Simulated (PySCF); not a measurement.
Isomers of C6H7NS2Si, from PBE0-D3(BJ)/def2-SVP geometry optimisation, gas phase (PySCF 2.14.0). One conformer each, no zero-point energy, no frequencies.

Problem. Which isomer lies lower at this level?
A. `[SiH3:1][S:2][c:3]1[cH:4][s:5][c:6]2[cH:7][cH:8][nH:9][c:10]12` with Si1–S2–C3–C4 96°: A = 1387, B = 647.9, C = 507.2 MHz, dipole 2.04 D
B. `[SiH3:1][NH:2][c:3]1[cH:4][c:5]2[s:6][cH:7][cH:8][c:9]2[s:10]1` with Si1–N2–C3–C4 -179°: A = 2805, B = 459.1, C = 396.4 MHz, dipole 1.73 D

Solution. A. That is `S(c1csc2c1[nH]cc2)[SiH3]`, 4.0 kcal/mol below the other.

```
                SMILES                                                   mapped SMILES       E (Eh)  relative (kcal/mol)  relative (kJ/mol)  dipole (D)
[SiH3]Sc1csc2cc[nH]c12  [SiH3:1][S:2][c:3]1[cH:4][s:5][c:6]2[cH:7][cH:8][nH:9][c:10]12  -1372.22630                  0.0                0.0        2.04
   [SiH3]Nc1cc2sccc2s1  [SiH3:1][NH:2][c:3]1[cH:4][c:5]2[s:6][cH:7][cH:8][c:9]2[s:10]1  -1372.21989                  4.0               16.8        1.73
```

Cost: of two timed runs behind this (PBE0-D3(BJ)/def2-SVP geometry optimisation; inputs of 17 atoms), the shorter took 3.9 min of wall time and the longer 5.5 min, on one thread of Arm Neoverse V1 or Intel Xeon at 2.5 GHz. The hosts were shared with other jobs.
